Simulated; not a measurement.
Consider the formal exchange of groups at a B–H bond: `B[Te]C` + `CC1CC=CC1` → `CB[Te]C` + `C1=CCCC1`.

Computed with an electronic-structure code on PBE0-D4/def2-TZVP structures; ΔE is electronic, products minus reactants. CCSD(T)/CBS adds triple-zeta CCSD(T) − MP2 to the extrapolated MP2 energy (def2 sets, frozen cores). Elements past krypton have def2 core potentials. For Te outer-core shells are correlated without core-valence functions, which leaves a few kJ/mol of doubt a bond. One conformer a species, not always the lowest.

```json
{"species": "`B[Te]C`", "SCS-MP2/def2-QZVPP energy (Eh)": "-333.35770"}
{"species": "`CC1CC=CC1`", "SCS-MP2/def2-QZVPP energy (Eh)": "-234.18438"}
{"species": "`CB[Te]C`", "SCS-MP2/def2-QZVPP energy (Eh)": "-372.61127"}
{"species": "`C1=CCCC1`", "SCS-MP2/def2-QZVPP energy (Eh)": "-194.94537"}
```

Problem. Work out ΔE.

Solution. ΔE = (-372.61127) + (-194.94537) − (-333.35770) − (-234.18438) = -0.01456 Eh = -9.1 kcal/mol. CCSD(T)/CBS gives -9.4 kcal/mol.

Largest T1 diagnostic among the species: 0.015.

Wall-clock times of runs on species here: PBE0-D4/def2-TZVP vibrational analysis (3 runs), 56 s to 2.7 min each. They ran on 2 to 4 threads of various AMD EPYC, Arm Neoverse and Intel Xeon processors, plus one NVIDIA H100 GPU for one of the runs. Shared hosts and GPUs; development build.
